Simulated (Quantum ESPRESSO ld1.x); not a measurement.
Results of a calculation; reference values are marked as such.
Po+, 83 electrons, occupied as [Hg] 6p3 (the NIST ground configuration). Level of theory: Dirac Kohn-Sham, relativistic LDA (MacDonald-Vosko exchange, VWN5 correlation), spin-unpolarised, spherical densities, point nucleus; open shells fill j = l - 1/2 first (ld1.x of Quantum ESPRESSO 7.5).

Radial electron density D(r) = 4 pi r^2 rho(r):

r (bohr)  D(r) (e/bohr)
0.001759          30.66
0.002522          47.63
0.003586          69.48
0.005139          94.71
0.007366          116.1
0.01056           124.2
0.01513           116.4
0.02169           110.0
0.03109           129.5
0.04456           157.2
0.06388           143.1
0.09083           127.2
0.1302            150.1
0.1866            112.1
0.2675            90.31
0.3833            96.86
0.5495            46.74
0.7876            28.29
1.129             17.52
1.618             7.222
2.301             3.118
3.298            0.9283
4.726            0.1186
6.775          0.004407

D(r) has 4 maxima, at r = 0.0104, 0.0479, 0.133, 0.340 bohr, and minima at 0.0207, 0.0852, 0.241 bohr, inside which lie 2.04, 11.01, 30.08 electrons.

The calculation behind this took 0.97 s of wall time on one thread (processor not recorded).
